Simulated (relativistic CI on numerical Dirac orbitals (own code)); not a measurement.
# At⁶⁵⁺: computed level list

These numbers are calculated, not measured: Dirac-Coulomb-Breit CI, orbitals from a KLI potential per configuration, a model potential for QED, unscaled Slater integrals (own radial code, finite nucleus).

Configuration list (outside the closed core [Ne]): 3s2 3p6 3d2, 3s2 3p5 3d3, 3s 3p6 3d3, 3s2 3p6 3d 4s, 3s2 3p6 3d 4p, 3s2 3p6 3d 4d, 3s2 3p5 3d2 4s, 3s2 3p6 3d 4f, 3s2 3p5 3d2 4p, 3s2 3p5 3d2 4d, 3p6 3d4, 3p5 3d5, 3p5 3d4 4s, 3p6 3d3 4s, 3p5 3d3 4s2. Double excitations out of closed p, d and f shells are left out; levels of such configurations are missing from the list, as are those of other unlisted configurations, and high levels can miss mixing partners. These lack a partner that the ground configuration has and come out too high: 3s2 3p5 3d2 4p, 3s2 3p5 3d2 4d.

The lowest level is 3s2 3p6 3d2 3F_2, with 71 % of that term; Hund's rules for 3s2 3p6 3d2 give 3F with J = 2, in agreement.

```
No.  Configuration  Term  J   E (Ry)    %  Next component (%)         jj configuration (%)
  1    3s2 3p6 3d2    3F  2   0.0000   71               25 1D                3d3/2^2 (100)
  2    3s2 3p6 3d2    3P  0   2.1829   66               34 1S                3d3/2^2 (100)
  3    3s2 3p6 3d2    3F  3  10.3452  100                                3d3/2 3d5/2 (100)
  4    3s2 3p6 3d2    3P  2  11.2803   50               28 1D            3d3/2 3d5/2 (100)
  5    3s2 3p6 3d2    1G  4  11.5792   74               26 3F             3d3/2 3d5/2 (99)
  6    3s2 3p6 3d2    3P  1  11.7566  100                                3d3/2 3d5/2 (100)
  7    3s2 3p6 3d2    3F  4  21.4019   74               26 1G                 3d5/2^2 (99)
  8    3s2 3p6 3d2    1D  2  22.1999   47               46 3P                3d5/2^2 (100)
  9    3p5 3d3(2D)   3D°  2  24.1589   28              17 5F°         3p3/2^3 3d3/2^3 (99)
 10    3s2 3p6 3d2    1S  0  24.3961   66               33 3P                3d5/2^2 (100)
 11    3p5 3d3(4F)   5D°  1  24.7104   25              23 3P°         3p3/2^3 3d3/2^3 (97)
 12    3p5 3d3(2D)   3P°  0  24.9958   48              44 5D°         3p3/2^3 3d3/2^3 (99)
 13    3p5 3d3(2D)   3F°  3  25.0674   25              19 3G°         3p3/2^3 3d3/2^3 (99)
 14    3p5 3d3(4F)   5F°  3  33.6576   38              22 3D°   3p3/2^3 3d3/2^2 3d5/2 (99)
 15    3p5 3d3(4F)   5G°  4  34.1628   34              21 3F°   3p3/2^3 3d3/2^2 3d5/2 (99)
 16    3p5 3d3(4P)   5S°  2  34.3114   25              23 3P°   3p3/2^3 3d3/2^2 3d5/2 (99)
 17    3p5 3d3(4F)   5D°  2  34.6206   42              29 3F°   3p3/2^3 3d3/2^2 3d5/2 (97)
 18    3p5 3d3(4F)   5D°  1  34.7454   40              34 3D°   3p3/2^3 3d3/2^2 3d5/2 (99)
 19    3p5 3d3(2G)   3H°  6  34.8630   42              26 3I°  3p3/2^3 3d3/2^2 3d5/2 (100)
 20    3p5 3d3(2F)   3G°  5  34.8728   33              33 3H°   3p3/2^3 3d3/2^2 3d5/2 (98)
 21    3p5 3d3(4F)   3G°  3  34.9816   43              21 3F°   3p3/2^3 3d3/2^2 3d5/2 (99)
 22    3p5 3d3(4F)   5D°  0  34.9871   40              39 3P°   3p3/2^3 3d3/2^2 3d5/2 (98)
 23    3p5 3d3(2G)   3F°  4  35.0454   28              23 3H°   3p3/2^3 3d3/2^2 3d5/2 (99)
 24    3p5 3d3(4F)   3G°  4  35.5952   36              22 3F°   3p3/2^3 3d3/2^2 3d5/2 (99)
 25    3p5 3d3(4P)   3D°  2  35.7731   33              23 1D°   3p3/2^3 3d3/2^2 3d5/2 (99)
 26    3p5 3d3(2P)   3S°  1  35.8551   32              25 3P°   3p3/2^3 3d3/2^2 3d5/2 (99)
 27    3p5 3d3(2G)   3G°  3  35.8870   26              24 3F°   3p3/2^3 3d3/2^2 3d5/2 (98)
 28    3p5 3d3(2G)   1H°  5  36.2899   32              31 3G°   3p3/2^3 3d3/2^2 3d5/2 (99)
 29    3p5 3d3(2D)   3F°  4  37.4631   43              22 5D°   3p3/2^3 3d3/2^2 3d5/2 (98)
 30    3p5 3d3(2D)   3P°  2  37.8248   29              22 3D°   3p3/2^3 3d3/2^2 3d5/2 (98)
 31    3p5 3d3(4P)   3D°  1  38.5610   44              16 5F°   3p3/2^3 3d3/2^2 3d5/2 (97)
 32    3p5 3d3(2H)   3G°  3  38.5847   37              24 1F°   3p3/2^3 3d3/2^2 3d5/2 (97)
 33    3p5 3d3(2G)   3F°  2  38.8075   48              22 1D°   3p3/2^3 3d3/2^2 3d5/2 (98)
 34    3p5 3d3(2H)   3G°  3  38.8952   32              28 3D°   3p3/2^3 3d3/2^2 3d5/2 (98)
 35    3p5 3d3(2F)   3D°  1  41.2041   39              31 1P°   3p3/2^3 3d3/2^2 3d5/2 (97)
 36    3p5 3d3(4F)   5F°  4  44.2079   32              23 3G°   3p3/2^3 3d3/2 3d5/2^2 (99)
 37    3p5 3d3(4F)   5G°  5  44.5879   47              20 5F°   3p3/2^3 3d3/2 3d5/2^2 (98)
 38    3s2 3p5 3d3   3D°  2  44.8301   31              29 3F°  3p3/2^3 3d3/2 3d5/2^2 (100)
 39    3p5 3d3(4F)   5G°  6  44.9088   49              23 3I°   3p3/2^3 3d3/2 3d5/2^2 (99)
 40    3p5 3d3(2H)   3I°  7  45.5083  100                      3p3/2^3 3d3/2 3d5/2^2 (100)
 41    3p5 3d3(2H)   3G°  3  45.5964   24              21 1F°   3p3/2^3 3d3/2 3d5/2^2 (99)
 42    3p5 3d3(4F)   3G°  5  45.6081   35              30 3H°   3p3/2^3 3d3/2 3d5/2^2 (99)
 43    3p5 3d3(2D)   3P°  1  45.6972   61              19 5D°   3p3/2^3 3d3/2 3d5/2^2 (98)
 44    3p5 3d3(2D)   3F°  4  45.6995   30              26 3G°   3p3/2^3 3d3/2 3d5/2^2 (99)
 45    3p5 3d3(2P)   3D°  2  45.7320   32              14 5P°   3p3/2^3 3d3/2 3d5/2^2 (98)
 46    3p5 3d3(2D)   3D°  3  46.2027   40              25 5D°   3p3/2^3 3d3/2 3d5/2^2 (98)
 47    3p5 3d3(4F)   3F°  4  46.5618   44              17 3H°   3p3/2^3 3d3/2 3d5/2^2 (99)
 48    3p5 3d3(2H)   3H°  6  46.6371   69              24 1I°  3p3/2^3 3d3/2 3d5/2^2 (100)
 49    3p5 3d3(2F)   3F°  3  46.7188   44              31 3D°   3p3/2^3 3d3/2 3d5/2^2 (98)
 50    3p5 3d3(2F)   3G°  5  46.7894   68              17 1H°  3p3/2^3 3d3/2 3d5/2^2 (100)
 51    3p5 3d3(4P)   3D°  1  46.8126   54              16 1P°  3p3/2^3 3d3/2 3d5/2^2 (100)
 52    3p5 3d3(2F)   1G°  4  46.8195   35              25 3G°   3p3/2^3 3d3/2 3d5/2^2 (99)
 53    3p5 3d3(2D)   3P°  0  47.2992   76              23 5D°   3p3/2^3 3d3/2 3d5/2^2 (99)
 54    3p5 3d3(2F)   3F°  2  47.4882   39              38 1D°   3p3/2^3 3d3/2 3d5/2^2 (99)
 55    3p5 3d3(4F)   3G°  3  47.8634   25              19 3F°   3p3/2^3 3d3/2 3d5/2^2 (98)
 56    3p5 3d3(2F)   3F°  4  48.2863   45              38 3G°   3p3/2^3 3d3/2 3d5/2^2 (98)
 57    3p5 3d3(2D)   1D°  2  48.7045   27              19 5D°   3p3/2^3 3d3/2 3d5/2^2 (97)
 58    3p5 3d3(2H)   1H°  5  48.8416   45              39 3G°   3p3/2^3 3d3/2 3d5/2^2 (99)
 59    3p5 3d3(2D)   3D°  1  49.2114   37              35 3P°   3p3/2^3 3d3/2 3d5/2^2 (97)
 60    3p5 3d3(4P)   3D°  2  49.4811   52              17 3P°   3p3/2^3 3d3/2 3d5/2^2 (96)
 61    3p5 3d3(2D)   3F°  3  49.5063   36              33 1F°   3p3/2^3 3d3/2 3d5/2^2 (98)
 62    3p5 3d3(2G)   3F°  3  49.9323   35              23 3D°   3p3/2^3 3d3/2 3d5/2^2 (97)
 63    3p5 3d3(4P)   3S°  1  49.9588   23              20 3D°   3p3/2^3 3d3/2 3d5/2^2 (98)
 64    3p5 3d3(2D)   3D°  2  49.9890   42              25 1D°   3p3/2^3 3d3/2 3d5/2^2 (98)
 65    3p5 3d3(2H)   1G°  4  50.2082   44              24 3G°   3p3/2^3 3d3/2 3d5/2^2 (97)
 66    3p5 3d3(2D)   3D°  2  50.4825   48              19 1D°   3p3/2^3 3d3/2 3d5/2^2 (99)
 67    3p5 3d3(2F)   3D°  1  50.9019   41              41 3P°   3p3/2^3 3d3/2 3d5/2^2 (97)
 68    3p5 3d3(2D)   3P°  0  50.9275   85               8 5D°   3p3/2^3 3d3/2 3d5/2^2 (98)
 69    3p5 3d3(2D)   1F°  3  50.9580   42              26 3D°   3p3/2^3 3d3/2 3d5/2^2 (96)
 70    3p5 3d3(2G)   3H°  6  55.4764   48              40 5G°         3p3/2^3 3d5/2^3 (99)
```

Energies count from the lowest computed level; ° marks odd parity. Percentages are summed over parent terms; the parents shown are those of the largest component, closed shells are left out there. Filled j subshells are mostly left out of the jj labels.

The mean weight of the leading LS term, summed over parents, in these 70 levels is 45 %, and that of the leading jj configuration (from the same eigenvectors) 99 %, so jj coupling describes them better and the LS labels are nominal.

At this charge energies of transitions that change n are usually good to better than 1 %, and those within a shell (Δn = 0) to a few per cent.

LS names give the leading component of a level, which can be under half, so a name can repeat, a term be missing and a line seem to break the LS rules.

Run time: the calculation behind this took 0.79 s on one thread of Intel Xeon 6975P-C (Granite Rapids). The host was shared, so the time is rough.
